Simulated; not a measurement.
Harmonic frequencies (cm⁻¹) at PBE0-D4/def2-TZVP from the program: 32, 202, 236, 298, 397, 407, 752, 794, 832, 836, 918, 960, 976, 1022, 1169, 1275, 1398, 2334, 2582, 2670, 3589.

Each molecule was computed in one conformer, which needn't be the lowest.

Q: Which molecule is it?
A. `BN[SiH](F)F`
B. `N[SiH2]B(F)F`
C. `FB(F)N[SiH3]`
D. `FC1=CB1[SiH3]`

A: A.

Wall times of runs on species here: PBE0-D4/def2-TZVP vibrational analysis (4 runs), 52 s to 2.9 min each. They ran on 2 threads of various AMD EPYC, Arm Neoverse and Intel Xeon processors. Shared hosts; development build.
